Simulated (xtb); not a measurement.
C₂H₅N, charge +1, doublet, at a GFN2-xTB geometry (a state made from the parent by changing its charge; the spin is typed, not shown lowest), atoms displaced at random by about 0.06 Å a coordinate; xtb 6.7.1 with GFN2-xTB.

A correct input:

Here is a job for xtb.
```
$ xtb mol.xyz --gfn 2 --chrg 1 --uhf 1 --opt --json

# file mol.xyz
8

C      1.29668337    -0.31728403     0.11092012
N     -0.11235153     0.26484208    -0.01165905
C     -1.31760158     0.23653591    -0.20061416
H      1.86736493     0.37802180    -0.49369562
H      1.60225480    -0.22995226     1.13797775
H      1.25240189    -1.24538588    -0.32721880
H     -1.84109886    -0.72286672    -0.46546955
H     -1.89407780     1.02399180     0.16347846
```

It converges to -9.21323 Eh.

Edit:
```diff
-$ xtb mol.xyz --gfn 2 --chrg 1 --uhf 1 --opt --json
+$ xtb mol.xyz --gfn 2 --chrg 1 --uhf 1 --opt --charge=0 --json
```

Question: What happens when this is run?

Answer: An option is misspelt. The program ignores the option; the run is otherwise unchanged.

Edit:
```diff
-$ xtb mol.xyz --gfn 2 --chrg 1 --uhf 1 --opt --json
+$ xtb mol.xyz --gfn 3 --chrg 1 --uhf 1 --opt --json
```

Question: What happens when this is run?

Answer: --gfn 3 names no method. The program accepts it and gives the same energy as the correct input, -9.21323 Eh, so here the slip does no harm.

Edit:
```diff
-$ xtb mol.xyz --gfn 2 --chrg 1 --uhf 1 --opt --json
+$ xtb mol.xyz --gfn 2 --chrg 1 --uhf 1 --opt --iterations 3 --json
```

Question: What does the program do after this edit?

Answer: --iterations 3 is too few SCF cycles. The run doesn't converge: `-1- scf: Self consistent charge iterator did not converge`.
